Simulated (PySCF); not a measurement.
Cl3Ge, charge +1, singlet, at a GFN2-xTB geometry (a state made from the parent by changing its charge). Base run: B3LYP/def2-SVP (PySCF).

The PySCF input:
```python
from pyscf import gto, scf, dft

mol = gto.Mole()
mol.atom = '''
    Cl   -1.507441   -1.400475    0.054733
    Ge    0.000000   -0.000000   -0.000000
    Cl   -0.459929    2.005586   -0.052903
    Cl    1.967370   -0.605110   -0.001830
'''
mol.basis = 'def2-svp'
mol.charge = 1
mol.spin = 0
mol.verbose = 4
mol.symmetry = True
mol.build()

mf = dft.RKS(mol)
mf.xc = 'b3lyp'
mf.kernel()
mf.analyze()
```

Variants of this job, named by their change:

| change | ΔE vs base (mEh) | point group used | SCF cycles |
|---|---|---|---|
| base | 0.000 | Cs | 8 |
| irrep_nelec = A':60 A":22 | 469.2 | Cs | 11 |
| irrep_nelec = A':64 A":18 | 414.3 | Cs | 28 |
| symmetry = off | 0.000 | C1 | 8 |
